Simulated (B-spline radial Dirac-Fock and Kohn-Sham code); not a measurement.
The L3-M23M23 Auger spectrum of Fm

System: the free fermium atom in the configuration [Rn] 5f12 7s2.

Model: ΔSCF Dirac-Fock with Breit, self-energy and vacuum polarisation, finite nucleus, configuration average. Program: an atomic code on a B-spline grid. The two-hole levels come from diagonalising the Coulomb interaction among the jj configurations; intensities are independent-particle Coulomb rates. Kinetic energies are from the vacuum level. Electron correlation is not included. Open outer shells are spectators and are not coupled to the holes.

| kinetic energy (eV) | J | leading jj holes (weight) | leading LS term (weight) | intensity (%) |
| --- | --- | --- | --- | --- |
| 7174.7 | 0 | M2M2 (1.00) | ³P0 (0.66) | 0.0 |
| 8561.9 | 2 | M2M3 (1.00) | ¹D2 (0.67) | 34.0 |
| 8575.3 | 1 | M2M3 (1.00) | ³P1 (1.00) | 14.8 |
| 9919.7 | 0 | M3M3 (1.00) | ¹S0 (0.66) | 12.1 |
| 9946.9 | 2 | M3M3 (1.00) | ³P2 (0.67) | 39.0 |

The strongest line, by its leading LS label ³P2, lies at 9946.9 eV. The mean weight of the leading component is 1.00 in jj and 0.73 in LS coupling, so jj labels describe these levels better.

Values without a named source are computed, but for edge energies of neutral atoms, which are taken from tables.
